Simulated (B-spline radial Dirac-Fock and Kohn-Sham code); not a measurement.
**The M4-N45N45 Auger spectrum of Bk²⁺**

System: berkelium as Bk²⁺ in the configuration [Rn] 5f9.

Calculated with a B-spline atomic structure program, using relaxed Dirac-Fock hole states (ΔSCF) with Breit and QED corrections and a finite nucleus. The two-hole levels come from diagonalising the Coulomb interaction among the jj configurations; intensities are independent-particle Coulomb rates. Kinetic energies are from the vacuum level. Correlation and solid-state effects are left out. Open outer shells are spectators and are not coupled to the holes.

```
kinetic energy (eV)  J  leading jj holes (weight)  leading LS term (weight)  intensity (%)
             2368.2  0                N4N4 (0.99)                ³P0 (0.52)            8.4
             2381.1  2                N4N4 (1.00)                ³F2 (0.62)           25.7
             2432.5  4                N4N5 (1.00)                ¹G4 (0.85)           28.8
             2433.3  1                N4N5 (1.00)                ³P1 (1.00)            8.9
             2435.5  2                N4N5 (1.00)                ³P2 (0.51)           13.2
             2440.6  3                N4N5 (1.00)                ³F3 (1.00)           14.3
             2480.8  0                N5N5 (0.99)                ¹S0 (0.52)            0.1
             2491.5  2                N5N5 (1.00)                ¹D2 (0.49)            0.4
             2496.0  4                N5N5 (1.00)                ³F4 (0.85)            0.1
```

The strongest line, by its leading LS label ¹G4, lies at 2432.5 eV. The mean weight of the leading component is 1.00 in jj and 0.71 in LS coupling, so jj labels describe these levels better.
